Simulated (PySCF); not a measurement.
# 17O chemical shifts

- σ from GIAO-PBE0/pcSseg-1
- coordinates at the GFN2-xTB level
- code: PySCF 2.14
- non-relativistic Hamiltonian, in vacuum, single conformer, averaged over atoms made equivalent by symmetry, fast rotation or ring inversion

Shieldings were converted by a linear fit to measured shifts: 17O (scatter 10.7 ppm rms, 12.2 ppm with the 3 outliers that the fit left out vs liquid water, solution or neat liquid). Occasional misses reach two or three times the rms, and more in compound classes unlike the fitted ones.

(1) Give the 17O shifts of `C=C[C@@]1(C(=O)O)[SiH2][C@H]1C`, `CC(=O)O[SiH]1CC=CC1`, `N#C[C@H]1CC(=O)[SiH2]C1=O`, `N#C[SiH2]C1=CCOC1=O`, `O=CO[SiH](O)O`.

(2) Match the shifts 129.7, 54.7, -27.3 ppm to `O=S(=O)(C1CCC1)C(F)(F)F`, `OC[P@@H](=S)c1ccsc1`, `FC1=C[SiH2]OC=CC1`.

Results:

(1) 
```
                                                          compound                        environment  δ (ppm)
[CH2:1]=[CH:2][C@@:3]1([C:4](=[O:5])[OH:6])[SiH2:7][C@H:8]1[CH3:9]                O5: carbonyl oxygen    316.9
[CH2:1]=[CH:2][C@@:3]1([C:4](=[O:5])[OH:6])[SiH2:7][C@H:8]1[CH3:9]           O6: acid hydroxyl oxygen    155.9
     [CH3:1][C:2](=[O:3])[O:4][SiH:5]1[CH2:6][CH:7]=[CH:8][CH2:9]1                O3: carbonyl oxygen    390.9
     [CH3:1][C:2](=[O:3])[O:4][SiH:5]1[CH2:6][CH:7]=[CH:8][CH2:9]1         O4: oxygen bonded to C, Si    156.2
       [N:1]#[C:2][C@H:3]1[CH2:4][C:5](=[O:6])[SiH2:7][C:8]1=[O:9]                O6: carbonyl oxygen    778.1
       [N:1]#[C:2][C@H:3]1[CH2:4][C:5](=[O:6])[SiH2:7][C:8]1=[O:9]                O9: carbonyl oxygen    755.2
          [N:1]#[C:2][SiH2:3][C:4]1=[CH:5][CH2:6][O:7][C:8]1=[O:9]          O9: ester carbonyl oxygen    337.8
          [N:1]#[C:2][SiH2:3][C:4]1=[CH:5][CH2:6][O:7][C:8]1=[O:9]            O7: ester alkoxy oxygen    158.4
                            [O:1]=[CH:2][O:3][SiH:4]([OH:5])[OH:6]                O1: carbonyl oxygen    365.3
                            [O:1]=[CH:2][O:3][SiH:4]([OH:5])[OH:6]         O3: oxygen bonded to C, Si    184.8
                            [O:1]=[CH:2][O:3][SiH:4]([OH:5])[OH:6]  O5/6: oxygen bonded to Si, H (×2)     14.0
```

(2) 129.7: O=S(=O)(C1CCC1)C(F)(F)F (S=O oxygen); 54.7: FC1=C[SiH2]OC=CC1 (oxygen bonded to C, Si, in a 7-membered ring); -27.3: OC[P@@H](=S)c1ccsc1 (alcohol oxygen).

In solution the two oxygens of a carboxylic acid give one averaged line by proton exchange, and hydrogen bonding shields acid and N–H amide carbonyl oxygens by tens of ppm; neither is in these numbers.

Time and hardware: 8 timed runs behind this (PBE0/pcSseg-1 NMR shielding; inputs of 10 to 19 atoms) needed 11 s to 2.7 min of wall time each (median 94 s), on one thread of various Arm Neoverse and Intel Xeon processors (where recorded). Some hosts were shared with other jobs, which can slow a run.
